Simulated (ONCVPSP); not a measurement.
copper: ONCV pseudisation with PBEsol, scalar-relativistic reference atom.

copper (Cu), optimised norm-conserving Vanderbilt (ONCV), made with ONCVPSP 4.0.1 (PBEsol, scalar-relativistic). Core [Ne], reference 3s2 3p6 3d10 4s1. Waves: 3s+4s: rc 1.15 bohr, ncon 5, nbas 8, qcut 9.6 1/bohr, 2 projectors; 3p: rc 0.70 bohr, ncon 5, nbas 10, qcut 12.8 1/bohr, 1 projector; 3d: rc 1.25 bohr, ncon 5, nbas 9, qcut 13.5 1/bohr, 2 projectors, debl 0.5 Ha; f scattering state at 0.25 Ha: rc 1.30 bohr, ncon 4, nbas 9, qcut 8.5 1/bohr, 2 projectors, debl 2.7 Ha. Local part: polynomial inside 0.45 bohr (lpopt 5, dvloc0 3 Ha). Core correction: none.

All-electron outer shells of the reference configuration (PBEsol, scalar-relativistic, ld1.x):

```json
{"shell": "2p", "level (eV)": "-916.42", "outermost node (bohr)": "–", "outermost maximum (bohr)": "0.16"}
{"shell": "3s", "level (eV)": "-114.40", "outermost node (bohr)": "0.29", "outermost maximum (bohr)": "0.61"}
{"shell": "3p", "level (eV)": "-72.00", "outermost node (bohr)": "0.26", "outermost maximum (bohr)": "0.62"}
{"shell": "3d", "level (eV)": "-5.06", "outermost node (bohr)": "–", "outermost maximum (bohr)": "0.60"}
{"shell": "4s", "level (eV)": "-4.61", "outermost node (bohr)": "0.89", "outermost maximum (bohr)": "2.27"}
```

Calculated quality:

```json
{
 "Cutoffs needed": "86 Ha and 501 Ha (the cutoffs (Ha) at which the residual kinetic energy of the hardest occupied pseudo-wave falls to 1 and 0.1 mHa per electron)",
 "Ghost test": "no bound ghost flagged; GHOST(+) flagged for f at 95.6 eV, s at 288.3 eV",
 "Configuration tests": "1 of 4 tests not solved or not reliable"
}
```

Generation and tests took about 5.7 s on one core of a shared server CPU.
